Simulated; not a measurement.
Initial-state core-level shifts of the protactinium ion Pa2+ when its valence configuration changes from [Rn] 5f2 6d1. Method: scalar-relativistic Kohn-Sham, BLYP, spin-polarised, spherical densities, finite nucleus; open shells are filled with parallel spins first (spin-orbit coupling, left out, can overturn this in heavy ions); Fermi nuclear charge, rms radius 5.6995 fm; computed with a radial shooting solver on a logarithmic mesh with Libxc functionals. Shifts are changes of the shell-averaged eigenvalues in eV (positive: less bound); the change of the density at the nucleus, which sets a Mossbauer isomer shift, is in e/bohr^3, on a base of 6.301e+06.

valence,2s,4d,4f,5p,density at nucleus
5f1 6d1 7p1,-7.657,-7.895,-7.930,-7.673,+93.1
5f2 7p1,-2.834,-2.795,-2.792,-2.778,+11.9
5f1 7p2,-10.701,-10.894,-10.927,-10.627,+111.3
5f2 7s1,-1.571,-1.533,-1.531,-1.524,+219.5
5f2.5 6d0.5,+2.122,+2.248,+2.264,+2.184,-34.5
5f2 6d0.5 7s0.5,-0.779,-0.761,-0.760,-0.757,+108.7
5f1 6d1 7s1,-6.379,-6.615,-6.650,-6.402,+317.2
5f3,+4.088,+4.333,+4.363,+4.224,-65.7
5f1 6d2,-4.633,-4.908,-4.945,-4.717,+77.8

Timing: 10 timed runs behind this took 0.29 to 0.32 s of wall time each (median 0.31 s), on one thread (processor not recorded).
